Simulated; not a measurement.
Values are calculated unless marked as measured or tabulated.
These are the eigenvalues of the occupied orbitals of an atom or ion with whole-number occupations (hartree). Code: a radial shooting solver on a logarithmic mesh with Libxc functionals. Model: Dirac Kohn-Sham, PBE, spin-unpolarised, spherical densities, finite nucleus; Fermi nuclear charge, rms radius of each element as measured or else 0.836 A^(1/3) + 0.57 fm.

1s1/2: -5777.467
2s1/2: -1136.216
2p1/2: -1102.787
2p3/2: -838.5152
3s1/2: -300.1807
3p1/2: -284.3186
3p3/2: -221.5162
3d3/2: -196.6353
3d5/2: -184.9700
4s1/2: -84.28076
4p1/2: -76.75329
4p3/2: -59.40122
4d3/2: -47.58518
4d5/2: -44.58230
4f5/2: -29.02248
4f7/2: -28.16882
5s1/2: -22.53468
5p1/2: -19.32949
5p3/2: -14.65313
5d3/2: -9.95462
5d5/2: -9.26245
6s1/2: -5.87297
6p1/2: -4.80071
5f5/2: -3.91078
6p3/2: -3.87288
5f7/2: -3.78570
7p1/2: -1.93921

Which element is it, and in what charge state? The configuration may be excited.

Answer. Z = 104, rutherfordium, charge +6: Rf6+ in [Rn] 5f(5/2: 6, 7/2: 5) 7p(1/2: 1, 3/2: 0). The list shows which subshells hold electrons but not how many an open one holds; the 1s level, -5777.5 hartree, gives Z - s = 107.5 by -(Z - s)^2/2, which with screening and relativity narrows Z to a few neighbours, and the depths of the outer levels then fix element, charge and occupations together.

Run time: the calculation behind this needed 0.28 s of wall time on one thread (processor not recorded).
